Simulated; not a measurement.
`BC(F)BC` + `C[CH2][GeH2][Cl]` → `C[BH][GeH2][Cl]` + `BC(F)CC`  (redistribution)

Computed with an electronic-structure code on PBE0-D4/def2-TZVP structures; ΔE is electronic, products minus reactants. CBS: MP2 limit from def2 TZ/QZ plus the TZ coupled-cluster correction, frozen cores. DFT in def2-TZVPP. For Ge outer-core shells are correlated without core-valence functions, which leaves a few kJ/mol of doubt a bond. Scalar relativity is left out up to krypton. One conformer a species, not always the lowest.

| level | ΔE (kcal/mol) |
| --- | --- |
| PBE0 | 11.2 |
| MP2/def2-TZVPP | 12.6 |
| HF/def2-QZVPP | 10.0 |
| HF/CBS(def2) | 10.0 |

Task: What does CCSD(T)/CBS give? (An estimate is asked.)

Result: The calculation gave: +11.2 kcal/mol. The listed levels differ from it by 0.0, 1.4, -1.2, -1.2 kcal/mol.

Largest T1 diagnostic among the species: 0.012.

In def2-TZVPP, CCSD(T) changes the Hartree–Fock value by +1.4 kcal/mol (the triples alone add +0.3 kcal/mol) and MP2 changes it by +2.8 kcal/mol.

CCSD(T)/CBS has its own doubt, a few kJ/mol and more with outer-core shells, so smaller differences from it don't rank the levels.

Wall-clock times of runs on species here (10 to 13 atoms): PBE0-D4/def2-TZVPP single point (4 runs), 2.5 to 2.9 s each; CCSD(T)/def2-TZVPP single point (4 runs), 1.9 to 3.4 min each. They ran on 4 threads of Arm Neoverse V1 or Arm Neoverse V2 (where recorded). Some hosts were shared with other jobs. The program was a development build.
